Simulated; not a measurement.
Species: Cm35+. Configuration: [Kr] 4d10 4f14 5s1 (the NIST ground configuration).

Method: Dirac Kohn-Sham, PBE, spin-unpolarised, spherical densities, point nucleus; computed with a radial shooting solver on a logarithmic mesh with Libxc functionals.

Energy parts (hartree):
| part | energy |
|---|---|
| total | -30774.2500 |
| kinetic | 38870.7306 |
| electron-nucleus | -77903.7071 |
| Hartree | 8733.6231 |
| exchange-correlation | -474.8965 |

Orbitals (lengths in bohr, moments of r in powers of bohr; r(max) is where P^2 peaks):
| orbital | occ. | eigenvalue (hartree) | r(max) |
|---|---|---|---|
| 1s1/2 | 2 | -4769.520 | 0.007484 |
| 2s1/2 | 2 | -938.7177 | 0.04537 |
| 2p1/2 | 2 | -907.6142 | 0.03199 |
| 2p3/2 | 4 | -733.0607 | 0.04146 |
| 3s1/2 | 2 | -269.7692 | 0.1283 |
| 3p1/2 | 2 | -255.7234 | 0.1185 |
| 3p3/2 | 4 | -214.8822 | 0.1371 |
| 3d3/2 | 4 | -193.2297 | 0.1050 |
| 3d5/2 | 6 | -185.1351 | 0.1099 |
| 4s1/2 | 2 | -98.63984 | 0.2837 |
| 4p1/2 | 2 | -92.22320 | 0.2791 |
| 4p3/2 | 4 | -81.05566 | 0.3140 |
| 4d3/2 | 4 | -71.01236 | 0.3002 |
| 4d5/2 | 6 | -68.94855 | 0.3099 |
| 4f5/2 | 6 | -55.78400 | 0.2585 |
| 4f7/2 | 8 | -55.20581 | 0.2626 |
| 5s1/2 | 1 | -48.55134 | 0.5567 |
| 5p1/2 | 0 | -45.73987 | 0.5645 |
| 5p3/2 | 0 | -42.01210 | 0.6200 |
| 6s1/2 | 0 | -29.30032 | 0.9487 |

The highest occupied level is 5s1/2 at -1321.1 eV. The density falls to 0.001 e/bohr^3 at r = 1.17 bohr. For comparison, the ionisation energy in NIST's Atomic Spectra Database is 1340 eV (theoretical). In exact Kohn-Sham theory the highest level is minus the ionisation energy, but local and semilocal functionals leave it too shallow, through self-interaction and a potential that decays too fast; potentials with the right tail come closer.

Beside tabulated values, note that spin-unpolarised runs miss the spin-polarisation part of the exchange energy of open shells.

Time and hardware: the calculation behind this took 0.12 s on one thread (processor not recorded).
